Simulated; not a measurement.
Mn diphenylporphyrin (C₃₂H₂₀MnN₄). Charge 0, multiplicity 2. Geometry r2SCAN-D4/def2-SVP; atoms count from 1.

Cartesian coordinates in Å:
```
C -4.244 5.557 -3.379
C -4.846 4.641 -2.511
C -4.080 3.641 -1.905
C -2.703 3.545 -2.160
C -2.107 4.470 -3.032
C -2.873 5.470 -3.638
C -1.883 2.479 -1.512
C -1.311 2.752 -0.262
C -1.466 4.001 0.439
C -0.765 3.883 1.609
C -0.190 2.566 1.614
N -0.527 1.880 0.467
C 0.601 2.067 2.646
C 1.166 0.799 2.683
C 1.977 0.317 3.770
C 2.322 -0.968 3.463
C 1.730 -1.260 2.179
N 1.021 -0.170 1.711
C 1.882 -2.480 1.512
C 2.704 -3.545 2.159
C 4.082 -3.637 1.906
C 4.849 -4.636 2.512
C 4.248 -5.555 3.378
C 2.876 -5.471 3.635
C 2.108 -4.472 3.030
C 1.309 -2.752 0.262
C 1.463 -4.002 -0.437
C 0.762 -3.884 -1.607
C 0.187 -2.568 -1.613
N 0.525 -1.881 -0.466
C -0.603 -2.069 -2.644
C -1.167 -0.800 -2.682
C -1.978 -0.317 -3.770
C -2.321 0.969 -3.463
C -1.730 1.260 -2.179
N -1.022 0.169 -1.710
H -4.844 6.340 -3.853
H -5.919 4.704 -2.305
H -4.548 2.921 -1.225
H -1.033 4.398 -3.232
H -2.396 6.184 -4.316
H -2.032 4.855 0.070
H -0.638 4.621 2.400
H 0.788 2.726 3.497
H 2.240 0.899 4.653
H 2.926 -1.667 4.040
H 4.548 -2.916 1.227
H 5.922 -4.697 2.306
H 4.848 -6.337 3.851
H 2.400 -6.187 4.312
H 1.034 -4.402 3.229
H 2.030 -4.856 -0.069
H 0.634 -4.623 -2.398
H -0.790 -2.727 -3.496
H -2.240 -0.899 -4.653
H -2.924 1.668 -4.041
Mn -0.001 0.000 0.000
```

Single mean-field runs in def2-SVP are fitted with def2-universal-jkfit. The charge 0 doublet is spin-contaminated (final ⟨S²⟩ up to 1.76, 0.75 for a pure state). At PBE0-D4/def2-SVP a sextet of charge 0 lies 1.32 eV below the doublet, each at its own geometry.

Question: Estimate the Mulliken populations of the heavy atoms from the PBE0/def2-SVP orbitals of the program.

Answer: 
```tsv
atom	charge (e)	spin (α − β)	d electrons
C1	-0.01	0.00	–
C2	-0.02	0.00	–
C3	0.04	0.00	–
C4	-0.19	0.00	–
C5	0.04	0.00	–
C6	-0.02	0.00	–
C7	-0.05	-0.01	–
C8	0.13	0.02	–
C9	-0.01	0.01	–
C10	-0.02	0.01	–
C11	0.15	0.03	–
N12	-0.42	-0.04	–
C13	-0.07	-0.01	–
C14	0.15	0.03	–
C15	-0.02	0.01	–
C16	-0.01	0.01	–
C17	0.13	0.02	–
N18	-0.42	-0.04	–
C19	-0.05	-0.01	–
C20	-0.19	0.00	–
C21	0.04	0.00	–
C22	-0.02	0.00	–
C23	-0.01	0.00	–
C24	-0.02	0.00	–
C25	0.04	0.00	–
C26	0.13	0.02	–
C27	-0.01	0.01	–
C28	-0.02	0.01	–
C29	0.15	0.03	–
N30	-0.42	-0.04	–
C31	-0.07	-0.01	–
C32	0.15	0.03	–
C33	-0.02	0.01	–
C34	-0.01	0.01	–
C35	0.13	0.02	–
N36	-0.42	-0.04	–
Mn57	0.86	0.92	5.35
```
Mulliken values depend strongly on the basis.

Question: Where does the spin sit?

Answer: Summed by element: C 0.23, N -0.14, H 0.00, Mn 0.92, of 1 unpaired in all. Largest on single atoms: Mn57 0.92, N18 -0.04, N36 -0.04.

Question: And the Mayer bond orders between heavy atoms (over 0.3, the first 40 of 46)?

Answer: N12–Mn57 0.53 (2.01 Å); N18–Mn57 0.54 (2.00 Å); N30–Mn57 0.53 (2.01 Å); N36–Mn57 0.54 (2.00 Å); C1–C2 1.39 (1.40 Å); C1–C6 1.39 (1.40 Å); C2–C3 1.38 (1.40 Å); C3–C4 1.40 (1.40 Å); C4–C5 1.40 (1.40 Å); C4–C7 0.99 (1.49 Å); C5–C6 1.38 (1.40 Å); C7–C8 1.33 (1.40 Å); C7–C35 1.34 (1.40 Å); C8–C9 1.18 (1.44 Å); C8–N12 1.24 (1.38 Å); C9–C10 1.53 (1.37 Å); C10–C11 1.14 (1.44 Å); C11–N12 1.24 (1.38 Å); C11–C13 1.33 (1.39 Å); C13–C14 1.34 (1.39 Å); C14–C15 1.14 (1.44 Å); C14–N18 1.23 (1.38 Å); C15–C16 1.53 (1.37 Å); C16–C17 1.18 (1.44 Å); C17–N18 1.24 (1.38 Å); C17–C19 1.34 (1.40 Å); C19–C20 0.99 (1.49 Å); C19–C26 1.33 (1.40 Å); C20–C21 1.40 (1.40 Å); C20–C25 1.40 (1.40 Å); C21–C22 1.38 (1.40 Å); C22–C23 1.39 (1.40 Å); C23–C24 1.39 (1.40 Å); C24–C25 1.38 (1.40 Å); C26–C27 1.18 (1.44 Å); C26–N30 1.24 (1.38 Å); C27–C28 1.53 (1.37 Å); C28–C29 1.14 (1.44 Å); C29–N30 1.24 (1.38 Å); C29–C31 1.33 (1.39 Å).
